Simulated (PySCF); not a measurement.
Geometries of 2 isomers of C6H5F3O2, from PBE0-D3(BJ)/def2-SVP geometry optimisation, gas phase in PySCF. One conformer each, no zero-point energy, no frequencies.

**Question.** Which isomer lies lower at this level?
A.
```xyz
16
angstrom
F     -0.877   -2.272   -0.679
C     -0.010   -1.296   -0.532
C     -0.358   -0.010   -0.404
O     -1.682    0.354   -0.487
C     -2.402    0.225    0.665
F     -3.665    0.507    0.368
F     -1.980    1.117    1.586
C      0.658    1.076   -0.239
C      2.028    0.466   -0.244
C      2.239   -0.844   -0.374
O      1.241   -1.772   -0.515
H     -2.329   -0.785    1.106
H      0.548    1.820   -1.051
H      0.470    1.632    0.699
H      2.902    1.112   -0.137
H      3.219   -1.320   -0.381
```
B.
```xyz
16
angstrom
C      2.679   -0.841    0.200
O      1.273   -0.790    0.009
C      0.743    0.392    0.116
C      0.852    1.695    0.333
C     -0.466    1.143    0.054
C     -1.777    1.296   -0.100
O     -2.693    0.282   -0.390
C     -2.317   -0.995   -0.373
F     -3.386   -1.740   -0.601
F     -1.789   -1.368    0.798
F     -1.407   -1.280   -1.314
H      2.977   -1.886    0.060
H      2.944   -0.511    1.217
H      3.193   -0.206   -0.539
H      1.431    2.584    0.561
H     -2.286    2.253   -0.023
```

**Answer.** A. That is `FC1=C(OC(F)F)CC=CO1`, 45.4 kcal/mol below the other.

```json
{"SMILES": "FC1=C(OC(F)F)CC=CO1", "atoms numbered as above": "[F:1][C:2]1=[C:3]([O:4][CH:5]([F:6])[F:7])[CH2:8][CH:9]=[CH:10][O:11]1", "E (Eh)": "-680.36667", "relative (kcal/mol)": "0.0", "relative (kJ/mol)": "0.0", "dipole (D)": "2.86"}
{"SMILES": "COC1=CC/1=C/OC(F)(F)F", "atoms numbered as above": "[CH3:1][O:2][C:3]1=[CH:4][C:5]/1=[CH:6]/[O:7][C:8]([F:9])([F:10])[F:11]", "E (Eh)": "-680.29426", "relative (kcal/mol)": "45.4", "relative (kJ/mol)": "190.1", "dipole (D)": "5.27"}
```

As drawn, the higher has a three-membered ring, which the lower lacks.

Time and hardware: of two timed runs behind this (PBE0-D3(BJ)/def2-SVP geometry optimisation; inputs of 16 atoms), the shorter took 6.5 min of wall time and the longer 26 min, on one thread (processor not recorded).
